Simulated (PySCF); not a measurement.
PySCF job for Al(Me)2(OH)(OH2) (C2H9AlO2), SMILES O.[OH][Al]([CH3])[CH3] (of its parts, which are bonded in the computed structure), neutral, multiplicity 1, r2SCAN/def2-TZVP. Coordinates come from a B3LYP-D3(BJ)/def2-SVP optimisation. The structure was generated by enumeration; whether it is a known compound was not checked. Other conformers were not sampled.

```python
import numpy as np
from pyscf import gto, scf, dft, lo
from pyscf.data import radii
from pyscf.prop.polarizability import rks as pol

mol = gto.M(
    atom='''
    Al    0.19829802   -0.09691168   -0.13497669
    C     1.22531118    1.54685052   -0.47085430
    H     1.95596489    1.39699939   -1.28599938
    H     1.80906469    1.87378291    0.40864745
    H     0.58472446    2.39227621   -0.77995109
    C     1.03709814   -1.72003274    0.58401470
    H     1.70355671   -1.49324281    1.43482219
    H     1.66023668   -2.22775962   -0.17435846
    H     0.29409234   -2.45674019    0.93575541
    O    -1.25374036   -0.30316358   -1.13691805
    H    -1.45559205   -1.06274714   -1.68948854
    O    -1.19987904    0.55421671    1.18909877
    H    -1.86777236    0.35420946    0.48425969
    H    -1.20765055    1.51374177    1.32460175
    ''',
    basis='def2-TZVP',
    charge=0,
    spin=0,
    max_memory=1600,
    verbose=4,
)
mf = dft.RKS(mol, xc='r2scan').density_fit(auxbasis='def2-universal-jkfit')
mf.grids.level = 4
mf.conv_tol = 1e-10
mf.max_cycle = 100
mf.kernel()
mf.analyze()

# [left out here: the lines that compute and print the populations, bond orders and multipoles]
```

Log of the run:

```
[...]
MO #171 energy= 3.67089170960109   occ= 0
MO #172 energy= 3.69442414650863   occ= 0
MO #173 energy= 3.70253049623405   occ= 0
MO #174 energy= 3.71177440159838   occ= 0
MO #175 energy= 3.73316778511309   occ= 0
MO #176 energy= 3.9212144900718    occ= 0
MO #177 energy= 4.04771918929517   occ= 0
MO #178 energy= 4.35578652078776   occ= 0
MO #179 energy= 4.36621516414457   occ= 0
MO #180 energy= 4.37433394055246   occ= 0
MO #181 energy= 4.38749341708955   occ= 0
MO #182 energy= 4.4603550039061    occ= 0
MO #183 energy= 4.47420665128689   occ= 0
MO #184 energy= 5.13786677054193   occ= 0
MO #185 energy= 5.23694404088322   occ= 0
MO #186 energy= 5.24786273686085   occ= 0
MO #187 energy= 5.26633349631663   occ= 0
MO #188 energy= 5.28841411267949   occ= 0
MO #189 energy= 5.29948040295108   occ= 0
MO #190 energy= 5.42973487346566   occ= 0
MO #191 energy= 5.48245971271774   occ= 0
MO #192 energy= 5.51684558073791   occ= 0
MO #193 energy= 5.57973505735936   occ= 0
MO #194 energy= 5.59711141558583   occ= 0
MO #195 energy= 5.98167888425195   occ= 0
MO #196 energy= 6.28734804837486   occ= 0
MO #197 energy= 6.36701473212003   occ= 0
MO #198 energy= 6.46063343196712   occ= 0
MO #199 energy= 6.49613883614085   occ= 0
MO #200 energy= 6.50148683002007   occ= 0
MO #201 energy= 6.57641177486988   occ= 0
MO #202 energy= 6.63262574565095   occ= 0
MO #203 energy= 6.74301315890771   occ= 0
MO #204 energy= 6.81972137349462   occ= 0
MO #205 energy= 7.02974846643068   occ= 0
MO #206 energy= 7.08151983022402   occ= 0
MO #207 energy= 7.20427458176226   occ= 0
MO #208 energy= 8.4533344571867    occ= 0
MO #209 energy= 9.53691682827959   occ= 0
MO #210 energy= 9.68782728319299   occ= 0
MO #211 energy= 9.74129479528685   occ= 0
MO #212 energy= 22.1904056980785   occ= 0
MO #213 energy= 22.2237571075516   occ= 0
MO #214 energy= 43.4668692771605   occ= 0
MO #215 energy= 43.5615461204273   occ= 0
 ** Mulliken pop on meta-lowdin orthogonal AOs  **
 ** Mulliken pop  **
pop of  0 Al 1s           1.99997
pop of  0 Al 2s           1.99953
pop of  0 Al 3s           0.74868
pop of  0 Al 4s           0.00246
pop of  0 Al 5s           0.00016
pop of  0 Al 2px          1.99986
pop of  0 Al 2py          1.99987
pop of  0 Al 2pz          1.99985
pop of  0 Al 3px          0.37326
pop of  0 Al 3py          0.52978
pop of  0 Al 3pz          0.30255
pop of  0 Al 4px          0.00596
pop of  0 Al 4py          0.00614
pop of  0 Al 4pz          0.00455
pop of  0 Al 5px          0.00045
pop of  0 Al 5py          0.00040
pop of  0 Al 5pz          0.00037
pop of  0 Al 6px          0.00020
pop of  0 Al 6py          0.00017
pop of  0 Al 6pz          0.00017
pop of  0 Al 3dxy         0.00844
pop of  0 Al 3dyz         0.00459
pop of  0 Al 3dz^2        0.00628
pop of  0 Al 3dxz         0.00602
pop of  0 Al 3dx2-y2      0.00439
pop of  0 Al 4dxy         0.00109
pop of  0 Al 4dyz         0.00090
pop of  0 Al 4dz^2        0.00053
pop of  0 Al 4dxz         0.00157
pop of  0 Al 4dx2-y2      0.00165
pop of  0 Al 4f-3         0.00053
pop of  0 Al 4f-2         0.00107
pop of  0 Al 4f-1         0.00042
pop of  0 Al 4f+0         0.00021
pop of  0 Al 4f+1         0.00075
pop of  0 Al 4f+2         0.00019
pop of  0 Al 4f+3         0.00044
pop of  1 C 1s            1.99990
pop of  1 C 2s            1.11017
pop of  1 C 3s            0.00128
pop of  1 C 4s            0.00336
pop of  1 C 5s            0.00034
pop of  1 C 2px           1.17923
pop of  1 C 2py           1.26808
pop of  1 C 2pz           1.12010
pop of  1 C 3px           0.00139
pop of  1 C 3py           0.00261
pop of  1 C 3pz           0.00082
pop of  1 C 4px           0.00032
pop of  1 C 4py           0.00037
pop of  1 C 4pz           0.00012
pop of  1 C 3dxy          0.00051
pop of  1 C 3dyz          0.00022
pop of  1 C 3dz^2         0.00043
pop of  1 C 3dxz          0.00064
pop of  1 C 3dx2-y2       0.00021
pop of  1 C 4dxy          0.00024
pop of  1 C 4dyz          0.00023
pop of  1 C 4dz^2         0.00007
pop of  1 C 4dxz          0.00040
pop of  1 C 4dx2-y2       0.00029
pop of  1 C 4f-3          0.00003
pop of  1 C 4f-2          0.00049
pop of  1 C 4f-1          0.00003
pop of  1 C 4f+0          0.00005
pop of  1 C 4f+1          0.00080
pop of  1 C 4f+2          0.00002
pop of  1 C 4f+3          0.00046
pop of  2 H 1s            0.86890
pop of  2 H 2s            0.00308
pop of  2 H 3s            0.00183
pop of  2 H 2px           0.00033
pop of  2 H 2py           0.00035
pop of  2 H 2pz           0.00032
pop of  3 H 1s            0.87768
pop of  3 H 2s            0.00307
pop of  3 H 3s            0.00177
pop of  3 H 2px           0.00031
pop of  3 H 2py           0.00031
pop of  3 H 2pz           0.00040
pop of  4 H 1s            0.88116
pop of  4 H 2s            0.00343
pop of  4 H 3s            0.00177
pop of  4 H 2px           0.00036
pop of  4 H 2py           0.00047
pop of  4 H 2pz           0.00016
pop of  5 C 1s            1.99990
pop of  5 C 2s            1.10820
pop of  5 C 3s            0.00124
pop of  5 C 4s            0.00334
pop of  5 C 5s            0.00033
pop of  5 C 2px           1.15623
pop of  5 C 2py           1.26907
pop of  5 C 2pz           1.13975
pop of  5 C 3px           0.00132
pop of  5 C 3py           0.00288
pop of  5 C 3pz           0.00094
pop of  5 C 4px           0.00022
pop of  5 C 4py           0.00035
pop of  5 C 4pz           0.00016
pop of  5 C 3dxy          0.00051
pop of  5 C 3dyz          0.00032
pop of  5 C 3dz^2         0.00031
pop of  5 C 3dxz          0.00071
pop of  5 C 3dx2-y2       0.00023
pop of  5 C 4dxy          0.00035
pop of  5 C 4dyz          0.00025
pop of  5 C 4dz^2         0.00012
pop of  5 C 4dxz          0.00034
pop of  5 C 4dx2-y2       0.00019
pop of  5 C 4f-3          0.00012
pop of  5 C 4f-2          0.00092
pop of  5 C 4f-1          0.00001
pop of  5 C 4f+0          0.00001
pop of  5 C 4f+1          0.00054
pop of  5 C 4f+2          0.00009
pop of  5 C 4f+3          0.00020
pop of  6 H 1s            0.87186
pop of  6 H 2s            0.00307
pop of  6 H 3s            0.00180
pop of  6 H 2px           0.00028
pop of  6 H 2py           0.00034
pop of  6 H 2pz           0.00036
pop of  7 H 1s            0.87262
pop of  7 H 2s            0.00306
pop of  7 H 3s            0.00178
pop of  7 H 2px           0.00028
pop of  7 H 2py           0.00037
pop of  7 H 2pz           0.00036
pop of  8 H 1s            0.87512
pop of  8 H 2s            0.00355
pop of  8 H 3s            0.00183
pop of  8 H 2px           0.00038
pop of  8 H 2py           0.00041
pop of  8 H 2pz           0.00016
pop of  9 O 1s            1.99995
pop of  9 O 2s            1.64762
pop of  9 O 3s            0.00281
pop of  9 O 4s            0.00065
pop of  9 O 5s            0.00008
pop of  9 O 2px           1.78247
pop of  9 O 2py           1.64933
pop of  9 O 2pz           1.71685
pop of  9 O 3px           0.00658
pop of  9 O 3py           0.00453
pop of  9 O 3pz           0.00585
pop of  9 O 4px           0.00079
pop of  9 O 4py           0.00038
pop of  9 O 4pz           0.00057
pop of  9 O 3dxy          0.00073
pop of  9 O 3dyz          0.00221
pop of  9 O 3dz^2         0.00041
pop of  9 O 3dxz          0.00091
pop of  9 O 3dx2-y2       0.00202
pop of  9 O 4dxy          0.00007
pop of  9 O 4dyz          0.00012
pop of  9 O 4dz^2         0.00006
pop of  9 O 4dxz          0.00019
pop of  9 O 4dx2-y2       0.00016
pop of  9 O 4f-3          0.00005
pop of  9 O 4f-2          0.00017
pop of  9 O 4f-1          0.00015
pop of  9 O 4f+0          0.00012
pop of  9 O 4f+1          0.00006
pop of  9 O 4f+2          0.00033
pop of  9 O 4f+3          0.00006
pop of  10 H 1s           0.64274
pop of  10 H 2s           0.00597
pop of  10 H 3s           0.00562
pop of  10 H 2px          0.00144
pop of  10 H 2py          0.00116
pop of  10 H 2pz          0.00140
pop of  11 O 1s           1.99995
pop of  11 O 2s           1.62051
pop of  11 O 3s           0.00199
pop of  11 O 4s           0.00075
pop of  11 O 5s           0.00007
pop of  11 O 2px          1.67596
pop of  11 O 2py          1.50453
pop of  11 O 2pz          1.76030
pop of  11 O 3px          0.00269
pop of  11 O 3py          0.00306
pop of  11 O 3pz          0.00370
pop of  11 O 4px          0.00063
pop of  11 O 4py          0.00055
pop of  11 O 4pz          0.00087
pop of  11 O 3dxy         0.00044
pop of  11 O 3dyz         0.00147
pop of  11 O 3dz^2        0.00248
pop of  11 O 3dxz         0.00283
pop of  11 O 3dx2-y2      0.00306
pop of  11 O 4dxy         0.00004
pop of  11 O 4dyz         0.00015
pop of  11 O 4dz^2        0.00018
pop of  11 O 4dxz         0.00015
pop of  11 O 4dx2-y2      0.00012
pop of  11 O 4f-3         0.00026
pop of  11 O 4f-2         0.00007
pop of  11 O 4f-1         0.00021
pop of  11 O 4f+0         0.00007
pop of  11 O 4f+1         0.00012
pop of  11 O 4f+2         0.00019
pop of  11 O 4f+3         0.00001
pop of  12 H 1s           0.60468
pop of  12 H 2s           0.00616
pop of  12 H 3s           0.00535
pop of  12 H 2px          0.00115
pop of  12 H 2py          0.00098
pop of  12 H 2pz          0.00153
pop of  13 H 1s           0.61319
pop of  13 H 2s           0.00654
pop of  13 H 3s           0.00620
pop of  13 H 2px          0.00090
pop of  13 H 2py          0.00077
pop of  13 H 2pz          0.00138
 [note: PySCF takes these on meta-Lowdin orbitals]
 ** Mulliken atomic charges  **
charge of    0Al =      0.98655
charge of    1C =     -0.69322
charge of    2H =      0.12521
charge of    3H =      0.11646
charge of    4H =      0.11266
charge of    5C =     -0.68915
charge of    6H =      0.12229
charge of    7H =      0.12152
charge of    8H =      0.11855
charge of    9O =     -0.82629
charge of   10H =      0.34168
charge of   11O =     -0.58742
charge of   12H =      0.38014
charge of   13H =      0.37103
Dipole moment(X, Y, Z, Debye): -1.76232,  0.86759,  0.67221
Mulliken charges [ 0.6545 -0.6173  0.1209  0.1167  0.1091 -0.6099  0.1164  0.1153  0.1157
 -0.6642  0.3101 -0.4975  0.3747  0.3555] spin [0. 0. 0. 0. 0. 0. 0. 0. 0. 0. 0. 0. 0. 0.]
lowdin charges [-0.1864 -0.499   0.1345  0.1286  0.1271 -0.4965  0.1322  0.1319  0.13
 -0.1903  0.1665  0.0045  0.2183  0.1986] spin [0. 0. 0. 0. 0. 0. 0. 0. 0. 0. 0. 0. 0. 0.]
meta_lowdin charges [ 0.9865 -0.6932  0.1252  0.1165  0.1127 -0.6892  0.1223  0.1215  0.1186
 -0.8263  0.3417 -0.5874  0.3801  0.371 ] spin [0. 0. 0. 0. 0. 0. 0. 0. 0. 0. 0. 0. 0. 0.]
IAO charges [ 1.1687 -0.8499  0.153   0.1442  0.1404 -0.8482  0.15    0.1491  0.1464
 -0.8586  0.3585 -0.6327  0.3897  0.3894] spin [0. 0. 0. 0. 0. 0. 0. 0. 0. 0. 0. 0. 0. 0.]
bond order Al1-C2: Mayer 0.936, Wiberg (Lowdin) 1.123
bond order Al1-H3: Mayer 0.022, Wiberg (Lowdin) 0.109
bond order C2-H3: Mayer 0.951, Wiberg (Lowdin) 0.892
bond order Al1-H4: Mayer 0.022, Wiberg (Lowdin) 0.107
bond order C2-H4: Mayer 0.946, Wiberg (Lowdin) 0.898
bond order Al1-H5: Mayer 0.016, Wiberg (Lowdin) 0.107
bond order C2-H5: Mayer 0.951, Wiberg (Lowdin) 0.898
bond order Al1-C6: Mayer 0.930, Wiberg (Lowdin) 1.133
bond order Al1-H7: Mayer 0.022, Wiberg (Lowdin) 0.110
bond order C6-H7: Mayer 0.951, Wiberg (Lowdin) 0.894
bond order Al1-H8: Mayer 0.024, Wiberg (Lowdin) 0.111
bond order C6-H8: Mayer 0.949, Wiberg (Lowdin) 0.895
bond order Al1-H9: Mayer 0.017, Wiberg (Lowdin) 0.108
bond order C6-H9: Mayer 0.953, Wiberg (Lowdin) 0.897
bond order Al1-O10: Mayer 0.999, Wiberg (Lowdin) 1.450
bond order O10-H11: Mayer 0.894, Wiberg (Lowdin) 1.046
bond order Al1-O12: Mayer 0.458, Wiberg (Lowdin) 0.777
bond order O12-H13: Mayer 0.783, Wiberg (Lowdin) 0.918
bond order O12-H14: Mayer 0.872, Wiberg (Lowdin) 1.015
dipole / D [-1.7623  0.8676  0.6722] traceless quadrupole (Buckingham) / D A [[ 0.1691 -2.3263 -2.5544]
 [-2.3263  0.2723  9.5723]
 [-2.5544  9.5723 -0.4414]]
ESP charges [ 1.162  -0.8498  0.1615  0.1495  0.1469 -0.9598  0.1908  0.1755  0.1883
 -0.9602  0.4386 -0.6828  0.4111  0.4282]
Isotropic polarizability 61.2559126171
Polarizability anisotropy 8.17660178872
 [note: PySCF takes this from the diagonal elements only, in the input axes; the rotation-invariant anisotropy, with the off-diagonal elements, is somewhat larger]
```

The run converged.

Cost: about 9 core-minutes (a rough figure).
